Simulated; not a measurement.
Reaction: H2Se (selane, SMILES [SeH2]) + H+ → H3Se+ (SMILES [SeH3+])
Each species at its own B3LYP-D3(BJ)/def2-TZVP minimum.

Property: proton affinity (enthalpy at 298 K, B3LYP-D3(BJ) rigid-rotor harmonic-oscillator terms), positive where energy is released, in kcal/mol. UHF or UKS for unpaired electrons; spin-orbit terms are left out. Cores are frozen in correlated methods (noble-gas shells, and filled d and f shells in the p block). No relativity. CBS(X,Y): correlation extrapolated as X^-3, Hartree-Fock from the larger set (Q,5: extrapolated as (X+1)exp(-9√X)). A bracket is a step between two methods taken in the basis named. Double hybrids freeze cores in their MP2 part.

CCSD(T)/CBS(cc-pVQZ,cc-pV5Z) + [CCSDT(Q) - CCSD(T)]/cc-pVQZ + [CCSDTQ - CCSDT(Q)]/cc-pVDZ gives 170.3 kcal/mol.

Q: How far off this value is PBE/def2-TZVPD, in which direction, and which of these levels come nearer: PBE0/def2-TZVPD, wB97M-V/def2-TZVPD, B2PLYP/def2-TZVPD, CCSD(T)/CBS(cc-pVQZ,cc-pV5Z)?

A: PBE gives 171.6 kcal/mol, 1.3 kcal/mol above it. Differences of the others: PBE0/def2-TZVPD 1.1; wB97M-V/def2-TZVPD -2.6; B2PLYP/def2-TZVPD -0.2; CCSD(T)/CBS(cc-pVQZ,cc-pV5Z) 0.1 kcal/mol. Nearer than PBE: PBE0/def2-TZVPD, B2PLYP/def2-TZVPD, CCSD(T)/CBS(cc-pVQZ,cc-pV5Z).
